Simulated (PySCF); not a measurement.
Dipole response of Po⁺ (polonium, charge +1)

[Xe] 4f14 5d10 6s2 6p3, high-spin 4S determinant. Calculation: PySCF 2.14, in aug-cc-pwCVTZ-DK3 with one added diffuse shell each of s, d, f type (12s10p9d6f1g, 138 functions); scalar relativity by spin-free X2C-1e. Coupled (time-dependent) response in atomic units; α is the mean over directions.

| method | mean α (bohr³) | C₆ (like pair) | S(−4) |
| --- | --- | --- | --- |
| revPBE | 26.01 | 253.2 | 144.6 |

S(−4) is the Cauchy moment in α(ω) = α(0) + S(−4) ω² + …

α(iu) at revPBE:

| u (hartree) | α(iu) (bohr³) |
| --- | --- |
| 0 | 26.01 |
| 0.0500 | 25.66 |
| 0.100 | 24.66 |
| 0.200 | 21.50 |
| 0.300 | 17.98 |
| 0.500 | 12.37 |
| 0.750 | 8.260 |
| 1.00 | 5.986 |
| 1.50 | 3.709 |
| 2.00 | 2.601 |
| 3.00 | 1.521 |
| 5.00 | 0.7089 |

A single London oscillator, α(iu) = α/(1 + u²/ω²), gives C₆ = (3/4) ω α². Matching the computed C₆ needs ω = 4 × 253.2 / (3 × 26.01²) = 0.499 hartree.

For an ion, C₆ is the dispersion term alone; charge-induced terms of lower order in 1/R come first.

Spin-orbit coupling, which splits the p, d and f shells strongly at this Z, is absent. Spin-orbit coupling is strong in this species (close to jj coupling), so the high-spin LS determinant is a model state, not a physical level.
